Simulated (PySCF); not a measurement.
## Telling isomers of C$_{7}$H$_{10}$OSi$_{2}$ apart by NMR

One conformer, fast rotation and ring inversion assumed for equivalent nuclei, gas phase, non-relativistic Hamiltonian. Shielding tensors at PBE0/pcSseg-1 (GIAO); structure optimised with GFN2-xTB; PySCF 2.14.0 with density-fitted response routines.

Shifts are taken against calculated references (same method and geometry level): 1H (σref 31.72), 13C (σref 186.93) vs TMS. Where no couplings were computed, multiplicities follow the n + 1 count of equivalent neighbours, and m marks all less simple cases (inequivalent or close neighbours, rings, F or P nearby). Shifts are as computed. Against solution values, carbons near 30 ppm lie about +3 ppm off and those near 130 ppm about +5 ppm. Of 1309 compounds with measured shifts, 239 miss one by over three times the rms of a fit or turn the order of signals round; such compounds aren't used in these exercises.

(1) Tabulate the signals of `C#C[Si@@H]1C=C(C(=C)C)[SiH2]O1`, `C=C1[SiH2]C([SiH3])=C(C=O)C1=C`, `C=C1[SiH2]C(C=O)=C([SiH3])C1=C` and their relative energies.

(2) What is the quickest way to tell C=C1[SiH2]C([SiH3])=C(C=O)C1=C from C=C1[SiH2]C(C=O)=C([SiH3])C1=C?

(3) What is the quickest way to tell C#C[Si@@H]1C=C(C(=C)C)[SiH2]O1 from C=C1[SiH2]C(C=O)=C([SiH3])C1=C?

(4) What is the quickest way to tell C#C[Si@@H]1C=C(C(=C)C)[SiH2]O1 from C=C1[SiH2]C([SiH3])=C(C=O)C1=C?

Answers

(1) 
| SMILES | carbon types | δC | δH | E rel. (kcal/mol) |
| --- | --- | --- | --- | --- |
| C#C[Si@@H]1C=C(C(=C)C)[SiH2]O1 | 3×C 2×CH 1×CH2 1×CH3 | 172.0, 152.5, 146.4, 127.4, 102.5, 89.5, 23.2 | 6.78 (d, 1H), 5.61 (br s, 1H), 5.53 (m, 1H), 5.48 (m, 1H), 5.46 (m, 1H), 5.07 (br s, 1H), 2.08 (s, 3H), 2.01 (d, 1H) | 0.0 |
| C=C1[SiH2]C([SiH3])=C(C=O)C1=C | 4×C 1×CH 2×CH2 | 193.2, 184.0, 163.9, 153.5, 149.5, 133.7, 109.7 | 10.10 (s, 1H), 6.95 (br s, 1H), 6.14 (br s, 1H), 6.11 (m, 1H), 6.05 (m, 1H), 5.00 (s, 2H), 4.53 (s, 3H) | 38.3 |
| C=C1[SiH2]C(C=O)=C([SiH3])C1=C | 4×C 1×CH 2×CH2 | 200.5, 197.0, 158.1, 150.1, 148.3, 133.5, 131.3 | 9.97 (s, 1H), 7.04 (br s, 1H), 6.94 (br s, 1H), 6.72 (br s, 1H), 6.17 (br s, 1H), 4.99 (s, 2H), 4.57 (s, 3H) | 39.1 |

Energies are electronic energies at PBE0/pcSseg-1 on these geometries, without zero-point or thermal terms, each for the one conformer computed, which needn't be the lowest.

(2) Both give the same number of carbon signals, with the same numbers of each carbon type, so the positions decide. The first has a terminal =CH2 carbon at 109.7 ppm, the second a β carbon of a C=C–C=O unit (C) at 200.5 ppm. Their most deshielded carbons lie at 193.2 and 200.5 ppm.

(3) Both give the same number of carbon signals, but DEPT or the intensities differ. The first has a terminal alkyne carbon (CH) at 102.5 ppm, the second an aldehyde carbonyl carbon (CH) at 197.0 ppm. Their most deshielded carbons lie at 172.0 and 200.5 ppm. In the proton spectra the most deshielded non-exchanging signals are 6.78 (d, 1H) and 9.97 (s, 1H).

(4) Both give the same number of carbon signals, but DEPT or the intensities differ. The first has a terminal alkyne carbon (CH) at 102.5 ppm, the second an aldehyde carbonyl carbon (CH) at 193.2 ppm. Their most deshielded carbons lie at 172.0 and 193.2 ppm. In the proton spectra the most deshielded non-exchanging signals are 6.78 (d, 1H) and 10.10 (s, 1H).

Time and hardware: 3 timed runs behind this (PBE0/pcSseg-1 NMR shielding; inputs of 20 atoms) took 92 s to 2.3 min of wall time each, on one thread of Arm Neoverse N1. The hosts were shared, so the times are rough.
